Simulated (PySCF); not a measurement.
An unknown gives this computed stick spectrum. The calculation used TDDFT CAM-B3LYP/def2-SVPD, vertical, gas phase, core orbitals frozen in the response (PySCF 2.14.0, density-fitted response routines). Geometries: PBE0-D3(BJ)/def2-SVP, one conformer each.

| state | E (eV) | λ (nm) | f |
| --- | --- | --- | --- |
| S1 | 7.62 | 162.7 | 0.012 |
| S2 | 7.74 | 160.2 | 0.0095 |
| S3 | 8.26 | 150.1 | 0.012 |
| S4 | 8.36 | 148.4 | 0.018 |
| S5 | 8.39 | 147.7 | 0.010 |
| S6 | 8.46 | 146.6 | 0.039 |

**Question.** Which structure fits? All have the formula C3H8O3S.
A. `CS(=O)(=O)CCO`
B. `O(C)S(=O)(CC)=O`
C. `CC(C)S(=O)(=O)O`

**Answer.** A. Its S1, at 7.62 eV, is the lowest among the candidates; the nearest of the others has S1 at 8.00 eV. S1 is HOMO→LUMO (71%), HOMO→LUMO+3 (10%), HOMO→LUMO+2 (9%). Löwdin shares by element: HOMO oxygen 62% or more, carbon 20% or more, hydrogen 6% or more; LUMO sulfur 26%, hydrogen 22% or more, carbon 11% or more (atoms not listed hold the other 41%). At the same level the other candidates give, for their lowest levels:
- `CC(C)S(=O)(=O)O`: 8.00 eV (f 0.017); 8.20 eV (f 0.045); 8.54 eV (f 0.008); 8.63 eV (f 0.007); 8.72 eV (f 0.007); T1 7.70 eV; HOMO -10.47, LUMO 0.55 eV
- `CCS(=O)(=O)OC`: 8.40 eV (f 0.018); 8.48 eV (f 0.004); 8.64 eV (f 0.019); 8.77 eV (f 0.009); 8.82 eV (f 0.012); T1 8.01 eV; HOMO -10.48, LUMO 0.83 eV

Conformer computed: `[CH3:1][S:2](=[O:3])(=[O:4])[CH2:5][CH2:6][OH:7]`: C1–S2–C5–C6 76°, S2–C5–C6–O7 67°, H–O7–C6–C5 -54°.
Triplets come from the Tamm–Dancoff approximation.

Time and hardware: 3 timed runs behind this (TDDFT CAM-B3LYP/def2-SVPD; inputs of 15 atoms) needed 1.8 to 5.1 min of wall time each, on one thread (processor not recorded).
